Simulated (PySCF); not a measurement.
**Correlation energy of Se⁻ (selenium, charge -1)**

[Ar] 3d10 4s2 4p5, 2P determinant. Computed with PySCF 2.14 in x2c-TZVPPall with one added diffuse shell each of s, p, d type (7s6p5d1f, 57 functions), with the spin-free X2C one-electron Hamiltonian (Gaussian nucleus). Frozen: [Ne]; 25 electrons correlated.

| level | correlation energy (mhartree) |
| --- | --- |
| CCSD | -329.70 |
| (T) | -10.90 |
| CCSD(T) | -340.60 |

Diagnostics: T1 = 0.0064, D1 = 0.0260, largest double amplitude 0.032.

**Question.** Is a single reference adequate?

**Answer.** Yes, within this model without spin-orbit coupling: T1 lies below 0.03 and no double amplitude reaches 0.07.

This basis was not built for core-valence correlation, so the inner-shell part is incomplete.

Time and hardware: the PySCF run behind this took 42 s of wall time on one thread of Arm Neoverse N1. The host was shared with other jobs. Work shared with other runs, such as the integrals, isn't counted.
